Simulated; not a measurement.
Species: Fm64+. Configuration: [Kr]. Method: Dirac Kohn-Sham, relativistic LDA (MacDonald-Vosko exchange, VWN5 correlation), spin-unpolarised, spherical densities, finite nucleus; Fermi nuclear charge, rms radius 5.89 fm (estimated from 0.836 A^(1/3) + 0.57 fm); computed with a radial shooting solver on a logarithmic mesh with Libxc functionals.

Normalised radial functions P(r) = r R(r) (large component), r in bohr:

r            3p1/2   3d3/2
0.000803    0.1341  0.0003
0.0009054   0.1484  0.0004
0.001021    0.1643  0.0005
0.001151    0.1820  0.0006
0.001287    0.2005  0.0008
0.001452    0.2226  0.0010
0.001637    0.2474  0.0013
0.001845    0.2753  0.0017
0.002081    0.3068  0.0022
0.002346    0.3423  0.0029
0.002624    0.3796  0.0037
0.002958    0.4244  0.0048
0.003336    0.4749  0.0063
0.003761    0.5319  0.0083
0.00424     0.5958  0.0108
0.004743    0.6624  0.0140
0.005348    0.7416  0.0184
0.006029    0.8294  0.0243
0.006798    0.9258  0.0321
0.007665    1.0308  0.0423
0.008573    1.1357  0.0548
0.009666    1.2543  0.0722
0.0109      1.3769  0.0951
0.01229     1.4998  0.1248
0.01385     1.6182  0.1633
0.0155      1.7184  0.2093
0.01747     1.8068  0.2716
0.0197      1.8652  0.3505
0.02221     1.8811  0.4493
0.02504     1.8409  0.5714
0.02824     1.7305  0.7199
0.03158     1.5523  0.8847
0.03561     1.2711  1.0905
0.04015     0.8911  1.3258
0.04527     0.4150  1.5870
0.05104    -0.1441  1.8665
0.05709    -0.7184  2.1330
0.06437    -1.3538  2.4088
0.07258    -1.9622  2.6535
0.08183    -2.4881  2.8429
0.09226    -2.8773  2.9528
0.1032     -3.0785  2.9654
0.1164     -3.0979  2.8702
0.1312     -2.9170  2.6617
0.1479     -2.5674  2.3529
0.1668     -2.1055  1.9714
0.1865     -1.6343  1.5834
0.2103     -1.1511  1.1735
0.2371     -0.7413  0.8067
0.2674     -0.4324  0.5097
0.3015     -0.2259  0.2927
0.3399     -0.1044  0.1510
0.3802     -0.0449  0.0730
0.4286     -0.0156  0.0294
0.4833     -0.0046  0.0102
0.5449     -0.0011  0.0030
0.6144     -0.0002  0.0007
0.6872     0.0000  0.0002
0.7748     0.0000  0.0000
0.8736     0.0000  0.0000

3p1/2: eigenvalue -10446.1 eV, 1 radial node at r = 0.0496 bohr, <r> = 0.120 bohr, 90 % of the charge inside 0.181 bohr. 3d3/2: eigenvalue -8470.2 eV, 0 radial nodes, <r> = 0.119 bohr, 90 % of the charge inside 0.183 bohr.

Timing: the calculation behind this took 0.08 s of wall time on one thread (processor not recorded).
